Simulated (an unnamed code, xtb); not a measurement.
## C5H11FO: 8 structures ranked

8 gas-phase structures of C5H11FO, from a drawn sample of its isomers (lower ones may exist). Each was relaxed with GFN2-xTB; where two conformers were screened, the lower at r2SCAN-D4/def2-SVP is listed:

A. `CC(C)(CO)CF`, a singlet
B. `C[C@H](O)CCCF`, a singlet
C. `C[C@@H](O)C[C@@H](C)F`, a singlet
D. `CC(C)O[C@H](C)F`, a singlet
E. `CC[C@H](F)CCO`, a singlet
F. `CCOC(C)(C)F`, a singlet
G. `CCC[C@H](O)CF`, a singlet
H. `CO[C@@H](C)[C@H](C)F`, a singlet

**Question.** Estimate their order in r2SCAN-D4/def2-SVP energy at these geometries, lowest first.

**Answer.** Calculated order at r2SCAN-D4/def2-SVP: F (0.0), D (0.8), C (3.6), B (7.8), E (7.8), A (7.8), G (9.4), H (14.4) kcal/mol. Less than 1 kcal/mol parts F and D; B and E; E and A, so the order within those pairs means little.

Energies above the lowest of each column, in kcal/mol; the last columns are at B3LYP-D3(BJ)/def2-SVP geometries and were run for some of them only (a dash: not run or not comparable):

```
structure  GFN2-xTB  HF/STO-3G  r2SCAN-D4/def2-SVP  B3LYP-D3(BJ)/def2-SVP  CCSD(T)/def2-SVP + ΔMP2/def2-TZVPP
        F       0.0        0.0                 0.0                    0.0                                 0.0
        D       0.2        1.8                 0.8                    0.3                                 0.8
        C       4.5       10.1                 3.6                    2.4                                 0.9
        B       7.2       13.6                 7.8                    5.3                                 5.1
        E       8.7       12.1                 7.8                    6.5                                   –
        A       6.4       13.8                 7.8                      –                                   –
        G       7.4       12.6                 9.4                      –                                   –
        H       9.0       10.5                14.4                      –                                   –
```

Every level run on F puts it lowest or level with the lowest. Some further structures that were screened fall inside this span and aren't listed. Flexible structures stand in one conformer each, not always the lowest. Frequencies (GFN2-xTB) were run for B, C, D, F alone. ΔMP2 is the change of the MP2 energy from the smaller to the larger basis.

Over these structures GFN2-xTB departs from r2SCAN-D4/def2-SVP by 1.5 kcal/mol on average once a common shift is removed. The r2SCAN-D4/def2-SVP energy: about 1.6 s on a shared host (unnamed code).

Hardware used for the timed runs behind this: 4 threads of Arm Neoverse V2. The machines were shared, and the unnamed code was a development build.
